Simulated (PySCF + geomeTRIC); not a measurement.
A geometry relaxed with BP86-D3(BJ)/def2-SVP run with PySCF + geomeTRIC, charge 0, multiplicity 1:

```xyz
6

C      2.1260    -0.0393    -0.0032
N      0.9399    -0.0174    -0.0014
C     -0.4773     0.0089     0.0007
H     -0.8745    -0.5612    -0.8642
H     -0.8696    -0.4448     0.9340
H     -0.8434     1.0540    -0.0659
```

Task: Write the SMILES and the bond lengths and angles.

Result: `[C-]#[N+]C`
Bonded distances (Å): C1–N2 1.186, N2–C3 1.417, C3–H4 1.109, C3–H5 1.109, C3–H6 1.109. Bond angles (°): C1–N2–C3 180.0, N2–C3–H4 110.3, N2–C3–H5 110.3, N2–C3–H6 110.3, H4–C3–H5 108.6, H4–C3–H6 108.6, H5–C3–H6 108.6.
